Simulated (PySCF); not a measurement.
rubidium atom (Rb), doublet (all electrons, no relativity); HF/3-21G in PySCF.

A correct input:

The PySCF input:
```python
from pyscf import gto, scf

mol = gto.M(
    atom='''
Rb    0.000000    0.000000    0.000000
''',
    basis='3-21g',
    charge=0,
    spin=1,
    verbose=3,
)

mf = scf.UHF(mol)
mf.kernel()
```

It converges to -2924.70416 Eh.

Edit:
```diff
     basis='3-21g',
-    charge=0,
+    charge=1,
     spin=1,
```

Problem. What does the program do after this edit?

Solution. The charge was typed as 1. The run stops with an error: `RuntimeError: Electron number 36 and spin 1 are not consistent`.

Edit:
```diff
     charge=0,
-    spin=1,
 )
```

Problem. Predict the outcome of the edited job.

Solution. spin was left out for an open shell. The run stops with an error: `RuntimeError: Electron number 37 and spin 0 are not consistent`.
